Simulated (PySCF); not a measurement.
Job file and geometry (Å, from GFN2-xTB) of an NMR shielding run on `C=CC[C](=C)[Ge@@H]([Cl])[GeH3]`, C$_{5}$H$_{11}$ClGe$_{2}$, GIAO PBE0/pcSseg-1 NMR shielding, non-relativistic, gas phase (PySCF); density fitting, a coarse starting grid and PySCF grid level 2 are the driver's defaults:

```
$ OMP_NUM_THREADS=1 python probes_run.py task.json out

{"job": {"kind": "nmr", "xc": "PBE0", "basis": "pcSseg-1"}, "charge": 0, "multiplicity": 1}
C      1.137958     1.012128     1.682429
C      1.032360    -0.263460     1.351442
C      1.535634    -0.842847     0.065411
C      0.359014    -1.113758    -0.831864
C     -0.033824    -2.335453    -1.151373
Ge    -0.631773     0.505467    -1.413817
Cl    -1.819182    -0.008470    -3.086437
Ge    -1.961616     1.566575     0.291140
H      1.654828     1.717930     1.050064
H      0.752034     1.393921     2.613554
H      0.525463    -0.961859     2.005578
H      2.083022    -1.769686     0.255045
H      2.201670    -0.126745    -0.424191
H      0.488140    -3.219712    -0.813630
H     -0.893362    -2.500968    -1.782280
H      0.418910     1.486055    -1.966089
H     -3.317634     2.008156    -0.183512
H     -1.315930     2.791412     0.865988
H     -2.225516     0.670567     1.465081
```

Question: Write the output of this run.

Answer: 
```
coarse grid: 74240 points
cycle   1  E = -4809.8273318382  dE = -5.510e-01  |g| = 1.251e+00  |ddm| = 4.169e+00
cycle   2  E = -4809.7718658699  dE =  5.547e-02  |g| = 1.292e+00  |ddm| = 1.421e+00
cycle   3  E = -4809.9490588471  dE = -1.772e-01  |g| = 1.381e-01  |ddm| = 9.488e-01
cycle   4  E = -4809.9519008157  dE = -2.842e-03  |g| = 6.258e-02  |ddm| = 1.940e-01
cycle   5  E = -4809.9528486501  dE = -9.478e-04  |g| = 1.563e-02  |ddm| = 6.823e-02
cycle   6  E = -4809.9529078479  dE = -5.920e-05  |g| = 4.233e-03  |ddm| = 1.643e-02
cycle   7  E = -4809.9529117077  dE = -3.860e-06  |g| = 1.419e-03  |ddm| = 4.189e-03
final grid: 152960 points
cycle   8  E = -4809.9528947650  dE =  6.534e-07  |g| = 2.257e-03  |ddm| = 4.197e-03
cycle   9  E = -4809.9528921738  dE =  2.591e-06  |g| = 3.913e-03  |ddm| = 5.040e-03
cycle  10  E = -4809.9528960035  dE = -3.830e-06  |g| = 3.443e-04  |ddm| = 3.234e-03
cycle  11  E = -4809.9528960287  dE = -2.521e-08  |g| = 5.372e-05  |ddm| = 3.069e-04
cycle  12  E = -4809.9528960293  dE = -6.021e-10  |g| = 1.534e-05  |ddm| = 5.971e-05
converged SCF energy = -4809.9528960293

GIAO shielding tensors (ppm)
atom      isotropic    diamagn.    paramagn.     s11        s22        s33       span
  0 C       62.110     256.313    -194.203    -50.095     76.233    160.190    210.285
  1 C       37.947     258.620    -220.673    -85.031     42.658    156.215    241.246
  2 C      137.059     247.251    -110.192    119.642    140.136    151.397     31.755
  3 C       29.025     265.882    -236.857    -78.206     21.296    143.985    222.191
  4 C       54.357     252.162    -197.805    -57.160     65.173    155.059    212.219
  5 Ge    1352.877    2755.426   -1402.550   1219.636   1316.800   1522.194    302.558
  6 Cl    1026.281    1149.008    -122.727    959.888   1053.684   1065.270    105.381
  7 Ge    1630.245    2755.929   -1125.684   1565.406   1627.510   1697.819    132.413
  8 H       26.325      32.354      -6.030     21.485     26.734     30.755      9.270
  9 H       26.458      30.831      -4.373     22.392     27.155     29.827      7.435
 10 H       25.695      33.114      -7.419     21.822     27.492     27.771      5.949
 11 H       28.470      31.491      -3.021     24.928     26.865     33.616      8.688
 12 H       28.506      31.444      -2.938     26.173     26.917     32.428      6.254
 13 H       25.451      30.898      -5.448     22.192     24.726     29.434      7.242
 14 H       25.874      31.289      -5.415     22.373     23.656     31.593      9.221
 15 H       25.814      28.965      -3.151     18.856     22.027     36.559     17.703
 16 H       28.160      28.783      -0.624     20.594     22.972     40.913     20.319
 17 H       28.349      29.665      -1.315     21.522     23.677     39.849     18.327
 18 H       28.320      30.041      -1.720     21.565     24.141     39.255     17.690
```

Relativistic effects, spin–orbit coupling among them, are left out; they matter for Ge and for the light atoms bonded to it.

Size and cost of the density-fitted run: 246 basis functions, 2.1 min wall time on 1 thread of an Arm Neoverse N1, shared host; peak memory 1.1 GiB.
